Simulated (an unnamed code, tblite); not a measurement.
Removing and adding an electron: `Cc1cc(-c2sc(-c3sc(N(C)C)cc3C)cc2C)sc1C#N`. Total charge 0; singlet. Geometry: r2SCAN-D4/def2-SVP. The unnamed code, gas phase; energy differences of separate SCF runs; the oxidised species was run as a doublet alone; the reduced species was run as a doublet alone.

Cartesian coordinates in Å:
```
C -1.1978 6.0286 2.7060
C -0.1632 5.2134 1.9960
C -0.3300 3.8671 1.6039
C 0.7706 3.3082 0.9520
C 0.8922 1.9746 0.4336
S -0.4808 0.8954 0.5817
C 0.3612 -0.4169 -0.2064
C -0.2391 -1.6969 -0.4400
S 0.6918 -2.8942 -1.3383
C -0.5906 -4.0734 -1.2166
N -0.4356 -5.3268 -1.7409
C -1.5973 -6.1906 -1.7644
C 0.6512 -5.5856 -2.6599
C -1.6830 -3.5460 -0.5354
C -1.4879 -2.2133 -0.0887
C -2.5357 -1.4584 0.6717
C 1.6449 -0.0009 -0.5574
C 1.9572 1.3318 -0.2095
C 3.2862 1.9584 -0.5023
S 2.0509 4.4902 0.8168
C 1.0945 5.6994 1.6348
C 1.6101 6.9898 1.8611
N 2.0311 8.0646 2.0519
H -2.1076 6.1267 2.0917
H -1.4940 5.5480 3.6522
H -0.8271 7.0378 2.9330
H -1.2448 3.3004 1.7943
H -2.3903 -5.8206 -2.4449
H -2.0274 -6.2783 -0.7537
H -1.2928 -7.1941 -2.0901
H 0.7350 -6.6677 -2.8279
H 0.5168 -5.0828 -3.6386
H 1.6038 -5.2390 -2.2263
H -2.6071 -4.0972 -0.3597
H -2.8763 -0.5656 0.1204
H -3.4120 -2.0957 0.8573
H -2.1589 -1.1068 1.6468
H 2.3560 -0.6607 -1.0605
H 3.1885 2.8306 -1.1704
H 3.9542 1.2343 -0.9898
H 3.7833 2.3121 0.4165
```

The xTB rows come from tblite. Single mean-field runs in def2-TZVP are fitted with def2-universal-jkfit.

Problem. Estimate orbital energies and vertical ionisation energies and electron affinities at: GFN1-xTB; GFN2-xTB; PBE-D4/def2-TZVP; PBE0-D4/def2-TZVP; ωB97X-V/def2-TZVP.

Solution. 
| level | −HOMO (eV) | vertical IE (eV) | −LUMO (eV) | vertical EA (eV) | HOMO–LUMO gap (eV) | IE − EA (eV) | remarks |
| --- | --- | --- | --- | --- | --- | --- | --- |
| GFN1-xTB | 9.96 | 11.79 | 8.31 | 6.46 | 1.65 | 5.33 | – |
| GFN2-xTB | 9.32 | 11.13 | 7.73 | 5.93 | 1.59 | 5.20 | – |
| PBE-D4/def2-TZVP | 4.34 | 6.08 | 2.52 | 0.89 | 1.82 | 5.19 | HOMO above zero (-1 doublet) |
| PBE0-D4/def2-TZVP | 5.09 | 6.25 | 1.96 | 0.88 | 3.13 | 5.37 | HOMO above zero (-1 doublet) |
| ωB97X-V/def2-TZVP | 6.90 | 6.39 | 0.24 | 0.73 | 6.66 | 5.66 | spin-contaminated (⟨S²⟩ 0.85) (+1 doublet), spin-contaminated (⟨S²⟩ 0.85) (-1 doublet) |

Relaxing the reduced species (r2SCAN-D4/def2-SVP) changes its energy by -0.14 eV at PBE-D4/def2-TZVP, so the adiabatic electron affinity to this nearest minimum is 1.03 eV. At PBE0-D4/def2-TZVP it is 0.94 eV. The highest occupied level of the relaxed charge -1 doublet lies above zero (up to 0.52 eV). By energy differences its removal costs 1.03 eV (each at its own geometry, to the charge 0 singlet, at PBE-D4/def2-TZVP); self-interaction error and the lack of diffuse functions both raise the level.     A HOMO above zero means that the electron is unbound at that level or that self-interaction error raises the level; the energy of removing that electron tells which. Raw xTB energy differences between charge states are shifted by several eV; the methods need an empirical correction for them. Sets without diffuse functions give affinities that are too small.

Wall times with 41 atoms in the input: PBE-D4/def2-TZVP single point in the unnamed code (4 runs), 10 to 16 s each on one NVIDIA H100 GPU, with 2 threads; PBE0-D4/def2-TZVP single point in the unnamed code (3 runs), 10 s to 6 min each on one NVIDIA H100 GPU, with 2 threads; wB97X-V/def2-TZVP single point in the unnamed code (3 runs), 13 to 29 s each on one NVIDIA H100 GPU, with 2 threads. They ran on 2 threads of AMD EPYC 7R13, plus one NVIDIA H100 GPU. The hosts and some GPUs were shared, so the times are rough. The unnamed code was a development build.
